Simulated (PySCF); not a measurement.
The geometry has D13h symmetry (within 0.05 Å) and had no frequency check at the DFT level, so a distortion to lower symmetry isn't ruled out.

Delta-SCF ions had no search for a lower state. 

## cyclo[26]carbon `c1c#cc#cc#cc#cc#cc#cc#cc#cc#cc#cc#cc#cc#1` (charge 0, multiplicity 1)

Calculation: PySCF with CAM-B3LYP-D3(BJ)/def2-SVP.

```
Property                                                       Result
--------------------------------------  -----------------------------
HOMO                                                         -7.72 eV
dipole moment                                               0.004 e·Å
LUMO                                                         -2.60 eV
HOMO–LUMO gap                                                 5.12 eV
vertical ionisation energy (Delta-SCF)                        8.01 eV
vertical electron affinity (Delta-SCF)                        2.29 eV
total energy                                             -988.6911 Ha
cost                                    around 2.2 core-hours (rough)
```

```xyz
26

C     -5.1992     1.2847    -0.0056
C     -4.7202     2.5551    -0.0044
C     -4.0066     3.5529    -0.0034
C     -2.9920     4.4550    -0.0020
C     -1.8963     5.0067    -0.0008
C     -0.5786     5.3336     0.0003
C      0.6479     5.3137     0.0015
C      1.9665     4.9906     0.0034
C      3.0440     4.4040     0.0047
C      4.0611     3.5049     0.0055
C      4.7435     2.4854     0.0053
C      5.2258     1.2163     0.0053
C      5.3567    -0.0035     0.0059
C      5.1937    -1.3513     0.0060
C      4.7421    -2.4919     0.0046
C      3.9710    -3.6094     0.0025
C      3.0404    -4.4086     0.0014
C      1.8382    -5.0396     0.0013
C      0.6428    -5.3146     0.0005
C     -0.7149    -5.3162    -0.0012
C     -1.9014    -5.0045    -0.0035
C     -3.1045    -4.3753    -0.0053
C     -4.0101    -3.5478    -0.0054
C     -4.7831    -2.4317    -0.0050
C     -5.2003    -1.2781    -0.0056
C     -5.3664     0.0694    -0.0062
```
